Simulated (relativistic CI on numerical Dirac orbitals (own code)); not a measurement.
**Md50+: q coefficients and field-shift factors**

Calculated at this level of theory: Dirac-Coulomb-Breit CI, orbitals from a KLI potential per configuration, derivatives by finite differences, unscaled Slater integrals, QED left out (own radial code, finite nucleus).

Configurations in the expansion (outside the closed core [Ar] 3d10 4p6 4d10): 4s2.4f5, 4s2.4f4.5s, 4s2.4f3.5s2, 4s.4f4.5s2, 4f5.5s2. Levels of other configurations are missing.

With x = (α/α₀)² − 1 an excitation energy changes as ω = ω₀ + qx; K = 2q/ω₀ is the relative enhancement. Terms are leading LS components, so labels can repeat. The field-shift factor is F = δν/δ⟨r²⟩ for the transition from the lowest level.

Lowest level 4s2.4f5 4G°_5/2.

| Level | ω₀ (cm⁻¹) | q (cm⁻¹) | K | F (GHz/fm²) |
| --- | --- | --- | --- | --- |
| 4s2.4f5 6H°_7/2 | 153316 | 180800 | 2.36 | 31.5 |
| 4s2.4f5 6H°_5/2 | 167030 | 178300 | 2.14 | 31.6 |
| 4s2.4f5 4F°_3/2 | 174745 | 178100 | 2.04 | 31.9 |
| 4s2.4f5 6F°_1/2 | 191986 | 184200 | 1.92 | 33.4 |
| 4s2.4f5 2L°_15/2 | 198324 | 166900 | 1.68 | 31.7 |
| 4s2.4f5 6H°_9/2 | 205441 | 189400 | 1.84 | 34.8 |
| 4s2.4f5 4I°_11/2 | 219101 | 181900 | 1.66 | 34.3 |
| 4s2.4f5 2K°_13/2 | 225007 | 180500 | 1.6 | 34.5 |
| 4s2.4f5 6F°_7/2 | 238352 | 205200 | 1.72 | 38.2 |
| 4s2.4f5 2G°_9/2 | 263256 | 202500 | 1.54 | 38.8 |
| 4s2.4f5 4P°_5/2 | 283416 | 195500 | 1.38 | 38.4 |
| 4s2.4f5 4G°_11/2 | 292549 | 203300 | 1.39 | 40.1 |
| 4s2.4f5 4P°_3/2 | 307125 | 184400 | 1.2 | 37.7 |
| 4s2.4f5 6H°_9/2 | 342443 | 340500 | 1.99 | 61.3 |
| 4s2.4f5 6F°_5/2 | 350763 | 355100 | 2.02 | 63.6 |
| 4s2.4f5 4M°_15/2 | 356998 | 351100 | 1.97 | 63.8 |
| 4s2.4f5 4F°_3/2 | 362219 | 357400 | 1.97 | 64.4 |
| 4s2.4f5 6H°_11/2 | 362279 | 357600 | 1.97 | 64.7 |
| 4s2.4f5 2G°_7/2 | 367742 | 329800 | 1.79 | 60.7 |
| 4s2.4f5 2P°_1/2 | 368473 | 346800 | 1.88 | 63.1 |
| 4s2.4f5 4L°_13/2 | 369029 | 358800 | 1.94 | 65.2 |
| 4s2.4f5 4M°_17/2 | 373889 | 344200 | 1.84 | 63.6 |
| 4s2.4f5 4G°_7/2 | 390498 | 326800 | 1.67 | 61.3 |

At this charge energies of transitions that change n are usually good to better than 1 %, and those within a shell (Δn = 0) to a few per cent.
